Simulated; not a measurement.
Polarisabilities and homonuclear dispersion coefficients (atomic units). All-electron calculation, scalar-relativistic Kohn-Sham, LB94 model potential, spin-unpolarised, spherical densities, finite nucleus; Fermi nuclear charge, rms radius of each element as measured or else 0.836 A^(1/3) + 0.57 fm. Program: a radial shooting solver on a logarithmic mesh with Libxc functionals. Response by self-consistent Sternheimer equations with the Hartree and adiabatic LDA kernel, the relativistic mass of each level held fixed and spin-orbit coupling left out. For heavy and open-shell atoms this level of theory can miss by tens of per cent. "Uncoupled" leaves out the induced potential. Quadrupole and octupole values are given only where no p, d or f shell is open.

species	configuration	alpha1 (bohr^3)	alpha1, uncoupled	alpha2 (bohr^5)	alpha3 (bohr^7)	C6	C8	recommended alpha1
No	[Rn] 5f14 7s2	72.83	125.0	1213	19240	859.6	65850	110 +/- 6
P+	[Ne] 3s2 3p2	14.25	23.10	-	-	72.69	-	-
I+	[Kr] 4d10 5s2 5p4	19.46	32.00	-	-	165.2	-	-
Hs+	[Rn] 5f14 6d5 7s2	25.39	49.95	-	-	265.3	-	-
Gd2+	[Xe] 4f7 5d1	11.73	18.36	-	-	69.07	-	-
Mn3+	[Ar] 3d4	2.018	2.589	-	-	5.078	-	-
Xe+	[Kr] 4d10 5s2 5p5	17.68	29.43	-	-	152.2	-	-

Recommended values: Schwerdtfeger and Nagle, table of static dipole polarisabilities (2023 update), measured or computed.

Beside tabulated values, note that spin-unpolarised runs miss the spin-polarisation part of the exchange energy of open shells.

Cost: 7 timed runs behind this took 0.32 to 1.5 s of wall time each (median 0.82 s), on one thread (processor not recorded).
